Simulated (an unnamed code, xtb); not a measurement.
Species: GeF$_{2}$, charge 0, multiplicity 3. SMILES: [F][Ge][F]

Atoms: Ge1, F2, F3. Bonds: Ge1-F2, Ge1-F3.

Optimised bond lengths (Å) and angles (degrees) at several levels: GFN1-xTB with xtb; HF/def2-TZVP with the unnamed code; B3LYP-D3(BJ)/def2-TZVP with the unnamed code.

| coordinate | GFN1-xTB | HF/def2-TZVP | B3LYP-D3(BJ)/def2-TZVP |
|---|---|---|---|
| Ge1-F2 | 1.804 | 1.703 | 1.756 |
| F2-Ge1-F3 | 102.5 | 110.6 | 114.3 |
